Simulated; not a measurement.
Tuning the range parameter of LC-ωPBE so that −HOMO meets the ionisation energy; basis def2-TZVP. System: LiCp (C₅H₅Li). The state is a singlet with charge 0. Geometry: PBE0-D4/def2-SVP. The ionised state is a doublet.

Geometry of the singlet:

```
atom   x (Å)   y (Å)   z (Å)
 Li1  -1.421   0.482   0.431
  C2   0.172   0.821  -0.879
  C3  -0.329  -0.493  -1.060
  C4  -0.191  -1.188   0.168
  C5   0.393  -0.303   1.109
  C6   0.619   0.938   0.462
  H7   0.226   1.598  -1.643
  H8  -0.728  -0.904  -1.989
  H9  -0.465  -2.228   0.350
 H10   0.648  -0.543   2.142
 H11   1.077   1.820   0.910
```

```csv
ω (1/bohr),HOMO (eV),LUMO (eV),vertical IE (eV),HOMO + IE (eV)
0.1,-6.50,-0.05,8.04,1.54
0.15,-7.08,0.23,8.06,0.97
0.2,-7.54,0.39,8.07,0.52
0.3,-8.18,0.54,8.08,-0.10
```

Task: Where does the tuning condition hold?

Result: Near ω = 0.28 bohr⁻¹, by linear interpolation.

Timing: 8 timed runs behind this (inputs of 11 atoms) took 1.9 to 34 s of wall time each (median 10 s), on 4 threads of Arm Neoverse V2. The hosts were shared, and the program was a development build.
